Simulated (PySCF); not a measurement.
**The third ionisation energy along the halogens**

All values are computed (PySCF 2.14, energy differences of UHF-based or UKS calculations, no spin-orbit coupling). Values in eV. The last column holds reference values (NIST; (s) semi-empirical, (t) theoretical, else measured). Unmarked ones compare directly (S terms, centres of terms, or small fine structure); those marked * lie between the lowest fine-structure levels and include a spin-orbit shift.

```
                               element                                   configurations     UHF  MP2 (valence)  SCS-MP2 (valence)     LDA    PBE0  r2SCAN           reference
     F (aug-cc-pVQZ, non-relativistic)                      [He] 2s2 2p3 → [He] 2s2 2p2  62.256         62.895             62.620  63.184  62.929  63.172        62.708 (s) *
Cl (aug-cc-pV(Q+d)Z, non-relativistic)                      [Ne] 3s2 3p3 → [Ne] 3s2 3p2  38.964         39.664             39.463  39.676  39.666  39.847   39.8 ± 0.11 (s) *
Br (aug-cc-pVQZ-PP with ECP10MDF, ECP)            [Ar] 3d10 4s2 4p3 → [Ar] 3d10 4s2 4p2  34.633         35.208             35.048  35.183  35.147  35.389    34.871 ± 0.019 *
 I (aug-cc-pVQZ-PP with ECP28MDF, ECP)            [Kr] 4d10 5s2 5p3 → [Kr] 4d10 5s2 5p2  29.853         30.339             30.208  30.477  30.391  30.566     29.57 ± 0.025 *
At (aug-cc-pVQZ-PP with ECP60MDF, ECP)  [Xe] 4f14 5d10 6s2 6p3 → [Xe] 4f14 5d10 6s2 6p2  28.231         28.637             28.523  28.842  28.738  28.879  26.58 ± 0.05 (s) *
```

For At a determinant mixes LS terms or the coupling is close to jj, so these rows are model values.

"Valence" correlates the outer s and p shells and, in groups 3 to 12 and the f block, the outer d or f shell, open or full, or the next shell where the ion has no valence electron left; the wider scheme adds the next inner shell.
